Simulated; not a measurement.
Reactions of CH$_{6}$OSSn, SMILES `O[CH2][SnH2][SH]`.

Program: an electronic-structure code. Geometries: PBE0-D4/def2-TZVP. ΔE: electronic, gas phase. CCSD(T)/CBS adds triple-zeta CCSD(T) − MP2 to the extrapolated MP2 energy (def2 sets, frozen cores). This one scheme is used for every species. DFT in def2-TZVPP. B3LYP here is the variant with VWN-RPA as its local correlation; programs differ in this. Triplets are unrestricted, without spin–orbit coupling. Elements past krypton have def2 core potentials. For Ga, Se, Sn outer-core shells are correlated without core-valence functions, which leaves a few kJ/mol of doubt a bond. Scalar relativity is left out up to krypton. One conformer a species, not always the lowest.

```csv
reaction,MP2/CBS(def2) (kJ/mol),PBE0-D4 (kJ/mol),B3LYP-D4 (kJ/mol),CCSD(T)/CBS(def2) (kJ/mol)
`O[CH2][SnH2][SH]` + H₂ → `O[CH2][SnH3]` + H₂S,69,54,53,58
`O[CH2][SnH2][SH]` + H–F → `F[CH2][SnH2][SH]` + H₂O,15,9,4,9
`O[CH2][SnH2][SH]` + H₂O → `[OH][SnH2][SH]` + CH₃OH,-43,-40,-48,-44
`O[CH2][SnH2][SH]` + `OB(O)[SiH3]` → `[SiH3][SnH2][SH]` + `OCB(O)O`,-99,-101,-97,-98
`O[CH2][SnH2][SH]` + SiH₄ → `[SiH3][CH2][SnH2][SH]` + H₂O,-129,-108,-101,-119
`O[CH2][SnH2][SH]` → `[CH2]` (triplet) + `[OH][SnH2][SH]`,339,337,328,330
`O[CH2][SnH2][SH]` + `F[SiH2]P` → `[PH2][SnH2][SH]` + `OC[SiH2]F`,-30,-29,-32,-29
`O[CH2][SnH2][SH]` + `BN[SiH2]OC` → `C[O][SnH2][SH]` + `BN[SiH2]CO`,83,79,80,79
`O[CH2][SnH2][SH]` + H₂Se → `[SH][SnH2][SeH]` + CH₃OH,-109,-104,-104,-105
`O[CH2][SnH2][SH]` + `[SiH3][CH2][GaH2]` → `[SiH3][CH2][SnH2][SH]` + `O[CH2][GaH2]`,16,21,19,16
```

Largest T1 diagnostic: 0.014, for `OB(O)[SiH3]`.

Wall-clock times of runs on species here (2 to 13 atoms): PBE0-D4/def2-TZVPP single point (25 runs), 0.05 to 6 s each; PBE0-D4/def2-TZVP vibrational analysis (19 runs), 0.15 s to 5.4 min each. They ran on 2 to 4 threads of various AMD EPYC, Arm Neoverse and Intel Xeon processors (where recorded). Some hosts were shared, and the program was a development build.
